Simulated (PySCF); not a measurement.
Compound: C5H11FSi2.
Geometry (GFN2-xTB, Å), atoms numbered from 1 in this order:
```
atom  x, y, z in Å
C1    -2.7786   -1.0433   -0.4167
Si2   -1.9142    0.6407   -0.5408
C3    -0.0487    0.4340   -0.3378
C4     0.8385    0.4917   -1.3250
C5     2.3011    0.2822   -1.0576
Si6    2.3807   -0.2124    0.7812
C7     0.5121    0.1761    1.0375
F8    -0.1635   -0.8791    1.6530
H9    -2.4966   -1.6918   -1.2418
H10   -3.8585   -0.9297   -0.4395
H11   -2.5153   -1.5505    0.5067
H12   -2.1599    1.2499   -1.8559
H13   -2.3905    1.5453    0.5159
H14    0.5358    0.6980   -2.3422
H15    2.7015   -0.4689   -1.7407
H16    2.8475    1.2034   -1.2705
H17    2.6422   -1.6323    1.0042
H18    3.2402    0.6555    1.5887
H19    0.3165    1.0402    1.6848
```

Definitions: NICS(0) = −σiso at the ring centroid; NICS(1) = −σiso and NICS(1)zz = −σzz at ±1 Å along the ring normal z. Level: GIAO PBE0/pcSseg-1 (PySCF, non-relativistic, gas phase) on the GFN2-xTB geometry, one conformer.

Ring bond lengths (Å), with Mayer bond orders in brackets: C3–C4 1.329 (1.86), C4–C5 1.502 (1.04), C5–Si6 1.906 (0.91), Si6–C7 1.926 (0.85), C7–C3 1.507 (1.02).

**Question.** Give the NICS values of each ring in ppm.

**Answer.** 
```csv
ring,type,NICS(0),"NICS(1), two faces","NICS(1)zz, two faces",rms pucker (Å),"centre to ring atoms, mean (Å)"
C3–C4–C5–Si6–C7,"5-membered ring with Si; formal bonds 1 double, 4 single",-1.6,-2.7 / -4.0,-0.3 / -3.3,0.05,1.38
```

**Question.** What do they say, and how far can they be read as aromaticity?

**Answer.** 
- C3–C4–C5–Si6–C7: mean NICS(1)zz -1.8 ppm, near zero. C5, Si6, C7 have four or more neighbours, so the value isn't read as a sign of a π ring current.

**Question.** What field does 14.1 T along the ring normal induce along that normal at the second NICS(1) probe listed for ring C3–C4–C5–Si6–C7, 1 Å off the ring?

**Answer.** NICSzz × B0 = -3.3 ppm × 14.1 T = -47 μT, against the applied field.

**Question.** What are the shieldings of the ring atoms and their hydrogens in the same run (means over atoms taken as equivalent)?

**Answer.** 
```tsv
atoms	environment	σ isotropic (ppm)
C3	fully substituted alkene carbon	34.7
C4	alkene CH carbon	33.6
C5	sp3 carbon bound to silicon	167.1
Si6	SiH2 silicon	381.6
C7	sp3 C–F carbon	86.5
H14	vinylic hydrogen	25.19
H15	methylene hydrogen	29.73
H16	methylene hydrogen	29.91
H17	Si–H hydrogen	27.35
H18	Si–H hydrogen	27.32
H19	methine hydrogen	25.67
```

The PBE0/pcSseg-1 NMR shielding run behind this (19 atoms in its input) took 78 s on one thread of Arm Neoverse N1, with a peak memory of 0.86 GiB. The host was shared, so the time is rough.
